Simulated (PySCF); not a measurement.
Static response to an electric field

Species: C₅H₁₂Si.
Geometry (GFN2-xTB, Å), atoms numbered from 1 in this order:
```
atom  x, y, z in Å
C1    -1.559   -1.078    0.180
C2    -0.616    0.018    0.649
C3    -0.824    1.380   -0.049
Si4    1.060    1.679   -0.084
C5     0.901   -0.179    0.371
C6     1.235   -1.133   -0.769
H7    -2.585   -0.807    0.424
H8    -1.330   -2.022    0.671
H9    -1.491   -1.219   -0.896
H10   -0.750    0.147    1.727
H11   -1.256    1.248   -1.040
H12   -1.465    2.068    0.497
H13    1.679    2.003   -1.369
H14    1.577    2.542    0.978
H15    1.430   -0.523    1.262
H16    0.754   -0.825   -1.695
H17    2.311   -1.141   -0.938
H18    0.921   -2.150   -0.539
```

Level: wB97X-D/def2-SVPD (PySCF), static field, nuclei fixed, core orbitals frozen in the response. The polarisability tensor in these axes (au):

```
x   87.43  6.41 -3.14
y    6.41 90.46  0.50
z   -3.14  0.50 74.35
```

Question: Give the principal values, the mean and the anisotropy Δα = √{½[(α1 − α2)² + (α2 − α3)² + (α1 − α3)²]}.

Answer: Principal values 73.38, 83.21 and 95.65 au; mean 84.08 au = 12.46 Å³ = 13.86 × 10⁻⁴⁰ C²·m²/J; Δα = 19.33 au (23 % of the mean).

Question: What is the dipole moment, and where does it point?

Answer: (-0.14, -0.23, 0.12) D, 0.30 D in size, pointing from the negative to the positive side. Measured along this direction, the outermost atoms are H13 at the negative end and H8 at the positive end.

Question: Find the Langevin capture rate constant for NH4+ (18.034 u) meeting this molecule (100.071 u), k = 2.342 × 10⁻⁹ cm³/s × √(α in Å³ / reduced mass in u).

Answer: The reduced mass is 15.28 u, so k = 2.11 × 10⁻⁹ cm³/s.

Question: Directions of the eigenvectors, and the extent of the frame along each?

Answer: Largest value along (0.63, 0.77, -0.07), where the nuclei span 5.33 Å; middle along (0.73, -0.62, -0.29), 5.16 Å; least along (0.27, -0.13, 0.95), 3.16 Å. The response follows the extents in order.

Question: Rayleigh depolarisation ratio (linearly polarised light, static tensor)?

Answer: ρ = 3Δα²/(45ᾱ² + 4Δα²) = 1120.9/(318133 + 1494.5) = 0.00351.

Question: Sum over states: ᾱ = Σ f/ω², ω in Eh. What share falls to these 8 lowest TDDFT singlets (eV, f)? 6.95, 0.0433; 7.30, 0.0631; 7.44, 0.0212; 7.82, 0.0124; 7.96, 0.0102; 8.09, 0.0604; 8.26, 0.0077; 8.37, 0.0014.

Answer: They add up to 2.88 au, 3.4 % of the 84.08 au; the largest single term is 0.88 au, from the state at 7.30 eV. Terms in order: 0.66, 0.88, 0.28, 0.15, 0.12, 0.68, 0.08, 0.02 au. Higher excitations give the rest. The strengths listed sum to 0.220.

Question: Give the eigenvalues of the traceless quadrupole moment Θ = ½Σq(3rr − r²1), origin at the centre of nuclear charge.

Answer: -1.49, 0.52, 0.96 D·Å. The values depend on the origin, since the dipole doesn't vanish. The electronic extent ⟨r²⟩ about the same centre is 784 bohr², a root-mean-square distance of 1.98 Å for the 56 electrons.

Geometry: GFN2-xTB, one conformer, isolated molecule.

These values come from a run that also computed excited states. The run took 2.2 min wall, 1.9 min CPU (grids of density and orbitals included) on Intel Xeon at 2.50 GHz, one thread, shared host with 64 logical CPUs at a one-minute load of 63, and the process peaked at 0.91 GiB of memory.

wB97X-D is run here without its empirical dispersion term; that term would change no orbital, density or response property at a fixed geometry.
